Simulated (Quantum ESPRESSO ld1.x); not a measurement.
The uranium ion U14+, 78 electrons, occupied as [Xe] 4f14 5d10.

Calculated with ld1.x of Quantum ESPRESSO 7.5: scalar-relativistic Kohn-Sham, LDA (Slater exchange, Perdew-Zunger correlation), spin-polarised, spherical densities, point nucleus.

Energy parts (eV):
total: -759569.6
kinetic: 894465.4
electron-nucleus: -1906214.8
Hartree: 264418.1
exchange-correlation: -12238.2

Orbitals (lengths in bohr, moments of r in powers of bohr; r(max) is where P^2 peaks):
orbital	occ.	eigenvalue (eV)	<r^2>	<r^4>	r(max)
1s	2	-116257	0.0002615	1.955e-07	0.0081
2s	2	-21925.7	0.003909	0.00002679	0.048
2p	6	-18249.4	0.003498	0.00002443	0.041
3s	2	-5707.47	0.02504	0.0009457	0.136
3p	6	-4687.57	0.02687	0.001129	0.140
3d	10	-3804.70	0.02237	0.0008712	0.114
4s	2	-1622.90	0.1156	0.01910	0.303
4p	6	-1289.54	0.1350	0.02654	0.326
4d	10	-955.075	0.1471	0.03325	0.328
4f	14	-600.600	0.1460	0.03787	0.284
5s	2	-532.485	0.4867	0.3294	0.628
5p	6	-427.155	0.6092	0.5212	0.696
5d	10	-315.057	0.7988	0.9199	0.785
6s	0	-241.089	1.773	4.212	1.24
6p	0	-204.577	2.216	6.594	1.40

The highest occupied level is 5d at -315.06 eV. The density falls to 0.001 e/bohr^3 at r = 2.01 bohr. For comparison, the ionisation energy in NIST's Atomic Spectra Database is 323 eV (theoretical). In exact Kohn-Sham theory the highest level is minus the ionisation energy; the functional's error, spin-orbit coupling or QED terms that a run lacks, the filling of open shells and the uncertainty of a tabulated value can all part the two. Summed over all electrons, <r^2> = 17.64 bohr^2, which gives a Langevin (diamagnetic) susceptibility term of -14 x 10^-6 cm^3/mol.

Beside tabulated values, note that scalar-relativistic runs lack spin-orbit coupling.

The run behind this took 0.97 s on one thread (processor not recorded).
